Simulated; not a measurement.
Reaction (ligand exchange at a B–C bond): `B[CH](B)[AlH2]` + `COC(O)S` → `BSC(O)OC` + `B[CH2][AlH2]`

Gas-phase electronic energies from the program, PBE0-D4/def2-TZVP geometries. CCSD(T)/CBS is the MP2 limit (def2-TZVPP, def2-QZVPP) plus CCSD(T) − MP2 in def2-TZVPP, frozen cores. Functionals use def2-TZVPP. B3LYP here is the variant with VWN-RPA as its local correlation; programs differ in this. One conformer a species, not always the lowest. Close contacts that the SMILES don't draw, and that count in the energies: H···Al 2.01 Å in `B[CH](B)[AlH2]`.

CCSD(T)/CBS gives -49.6 kJ/mol.

(1) Another level gave -49.1 kJ/mol. Which?
A. r2SCAN/def2-TZVPP
B. HF/def2-TZVPP
C. B3LYP-D4/def2-TZVPP
D. SCS-MP2/def2-TZVPP

Largest T1 diagnostic among the species: 0.014.

Answers

(1) A. r2SCAN -49.1, B3LYP-D4 -60.5, SCS-MP2/def2-TZVPP -54.1, HF/def2-TZVPP -68.2 kJ/mol.

In def2-TZVPP, CCSD(T) changes the Hartree–Fock value by +16.8 kJ/mol (the triples alone add +0.7 kJ/mol) and MP2 changes it by +16.3 kJ/mol.

CCSD(T)/CBS has its own doubt, a few kJ/mol and more with outer-core shells, so smaller differences from it don't rank the levels.

Wall times of runs on species here: PBE0-D4/def2-TZVP vibrational analysis (2 runs), 62 s to 3 min each. They ran on 2 threads of Arm Neoverse V1 or Arm Neoverse V2. Shared hosts; development build.
